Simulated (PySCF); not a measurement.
# MP2, SCS-MP2 and SOS-MP2 from spin components

System: CF₃ (SMILES F[C-](F)F), charge -1, singlet, geometry from GFN2-xTB. Level: MP2/6-31G in PySCF. Sums are taken with unrounded values, so a last digit can differ.

PySCF was given this input:
```python
from pyscf import gto, scf, mp

mol = gto.Mole()
mol.atom = '''
    C     0.01018319   -0.00657116    0.53245374
    F    -0.01807559    1.27792011   -0.10226750
    F     1.11097537   -0.62281319   -0.14731810
    F    -1.09968858   -0.65072614   -0.10538356
'''
mol.basis = '6-31g'
mol.charge = -1
mol.verbose = 4
mol.build()

mf = scf.RHF(mol)
mf.kernel()

pt = mp.MP2(mf)
pt.kernel()
print('E(MP2) = %.10f' % pt.e_tot)
```

It gave an SCF energy of -336.045357 Eh, a same-spin correlation energy of -0.119643 Eh and an opposite-spin one of -0.331408 Eh.

Problem. Work out the MP2, SCS-MP2 (6/5 and 1/3) and SOS-MP2 (1.3 and 0) correlation and total energies.

Solution. MP2: -0.331408 + (-0.119643) = -0.451051 Eh, total -336.496408 Eh, as the program printed. SCS-MP2: 1.2 × (-0.331408) + (-0.119643)/3 = -0.437571 Eh, total -336.482928 Eh. SOS-MP2: 1.3 × (-0.331408) = -0.430830 Eh, total -336.476188 Eh. Opposite spins carry 73 % of the MP2 correlation; same-spin pairs are already kept apart by exchange.
